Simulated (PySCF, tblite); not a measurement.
Computed geometry: GFN2-xTB, gas phase. One conformer each, none proved a minimum here. Atom numbers follow the mapped SMILES.

Problem. Rank these C–O bonds from shortest to longest.
A. C2–O5 in `[F:1][C:2]([F:3])([F:4])[O:5][C:6]1=[CH:7][O:8][CH2:9][CH2:10]1` with C2–O5–C6–C7 0°
B. O2–C3 in `[CH3:1][O:2][C:3](=[O:4])/[CH:5]=[CH:6]/[C:7]([F:8])([F:9])[F:10]` with C1–O2–C3–O4 0°, O2–C3–C5–C6 180°
C. C7–O8 in `[CH3:1][C@H:2]([F:3])[C:4]([F:5])([F:6])[C:7](=[O:8])[Cl:9]` with C1–C2–C4–F5 -72°, C2–C4–C7–O8 71°

Solution. C (1.185 Å), A (1.316 Å), B (1.332 Å).

- 1.185 Å: drawn double, acyl halide carbon to carbonyl oxygen
- 1.316 Å: drawn single, CF3 carbon to ether oxygen
- 1.332 Å: drawn single, ends: ester single-bonded oxygen; ester carbonyl carbon

Problem. Order the C–F distances, shortest first.
A. C2–F3 in `[CH3:1][C@H:2]([F:3])[C:4]([F:5])([F:6])[C:7](=[O:8])[Cl:9]` with C1–C2–C4–F5 -72°, C2–C4–C7–O8 71°
B. C4–F5 in `[H]/[P:6]=[C:4](/[CH:2]([CH3:1])[CH3:3])[F:5]` with C1–C2–C4–F5 61°
C. C4–F5 in `[N:1]#[C:2]/[C:3](=[CH:4]\[F:5])[CH:6]([SiH3:7])[SiH3:8]` with C2–C3–C6–Si7 63°

Solution. C (1.342 Å), B (1.353 Å), A (1.375 Å).

- 1.342 Å: drawn single, vinylic C–F carbon to vinyl fluorine
- 1.353 Å: drawn single, ends: carbon bonded to C, F and P; fluorine bonded to C
- 1.375 Å: drawn single, sp3 C–F carbon to alkyl fluorine

Problem. Order the C–C distances, shortest first.
A. C5–C6 in `[CH3:1][O:2][C:3](=[O:4])/[CH:5]=[CH:6]/[C:7]([F:8])([F:9])[F:10]` with C1–O2–C3–O4 0°, O2–C3–C5–C6 180°
B. C2–C4 in `[H]/[P:6]=[C:4](/[CH:2]([CH3:1])[CH3:3])[F:5]` with C1–C2–C4–F5 61°
C. C2–C3 in `[N:1]#[C:2]/[C:3](=[CH:4]\[F:5])[CH:6]([SiH3:7])[SiH3:8]` with C2–C3–C6–Si7 63°
D. C4–C7 in `[CH3:1][C@H:2]([F:3])[C:4]([F:5])([F:6])[C:7](=[O:8])[Cl:9]` with C1–C2–C4–F5 -72°, C2–C4–C7–O8 71°

Solution. A (1.325 Å), C (1.415 Å), B (1.495 Å), D (1.542 Å).

- 1.325 Å: drawn double, both ends alkene CH carbon
- 1.415 Å: drawn single, nitrile carbon to fully substituted alkene carbon
- 1.495 Å: drawn single, ends: sp3 CH carbon; carbon bonded to C, F and P
- 1.542 Å: drawn single, CF2 carbon to acyl halide carbon

Problem. Order these C–C–C angles, narrowest first.
A. C2–C3–C6 in `[N:1]#[C:2]/[C:3](=[CH:4]\[F:5])[CH:6]([SiH3:7])[SiH3:8]` with C2–C3–C6–Si7 63°
B. C3–C5–C6 in `[CH3:1][O:2][C:3](=[O:4])/[CH:5]=[CH:6]/[C:7]([F:8])([F:9])[F:10]` with C1–O2–C3–O4 0°, O2–C3–C5–C6 180°
C. C1–C2–C4 in `[CH3:1][C@H:2]([F:3])[C:4]([F:5])([F:6])[C:7](=[O:8])[Cl:9]` with C1–C2–C4–F5 -72°, C2–C4–C7–O8 71°

Solution. C (112.1°), A (116.9°), B (120.2°).

Cost, on one thread of Arm Neoverse V2 (where recorded): GFN2-xTB geometry optimisation in tblite, 0.26 s. Some hosts were shared with other jobs.
